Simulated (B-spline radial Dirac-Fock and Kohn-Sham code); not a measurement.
Rf²⁺: non-radiative channels of the N1 vacancy

System: rutherfordium as Rf²⁺, 1s2 2s2 2p6 3s2 3p6 3d10 4s2 4p6 4d10 4f14 5s2 5p6 5d10 5f14 6s2 6p6 7s2 (predicted ground configuration).

Level of theory: independent-particle rates on relativistic LDA orbitals of the hole state (multipoles up to L = 3, Coulomb Auger matrix elements, transition energies from Dirac-Fock); a radial finite-basis atomic code. Kinetic energies are configuration averages from the vacuum level; the two-hole energies are estimated from single-hole states.

| transition | kinetic energy (eV) | width (meV) | share (%) |
| --- | --- | --- | --- |
| N1-N3O1 | 89.96 | 730 | 5.3 |
| N1-N2P3 | 148.8 | 223 | 1.6 |
| N1-N2O6 | 152.9 | 1350 | 9.9 |
| N1-N2O7 | 155.9 | 1460 | 10.7 |
| N1-N3O2 | 183.1 | 944 | 6.9 |
| N1-N3O3 | 310.8 | 614 | 4.5 |
| N1-N4O1 | 426.7 | 351 | 2.6 |
| N1-N3O4 | 448.1 | 481 | 3.5 |
| N1-N3O5 | 467.3 | 593 | 4.3 |
| N1-N5O1 | 508.8 | 480 | 3.5 |
| N1-N6N7 | 790.9 | 337 | 2.5 |
| N1-N7N7 | 815.1 | 301 | 2.2 |
| N1-N6O1 | 953.5 | 421 | 3.1 |
| N1-N7O1 | 976.2 | 540 | 4.0 |
| N1-N6O3 | 1174.1 | 330 | 2.4 |
| N1-N7O3 | 1196.9 | 316 | 2.3 |

Coster-Kronig rates are the weakest part of this model and often come out 1.5 to 2.5 times too large. The listed channels hold 69 % of the non-radiative rate. Summed by principal shells, of 13.7 eV in all: NNO 75.5 %, NNP 10.3 %, NNN 8.4 %, NOO 4.4 %, NOP 0.7 %, NNQ 0.7 %.

Values without a named source are computed, but for edge energies of neutral atoms, which are taken from tables.
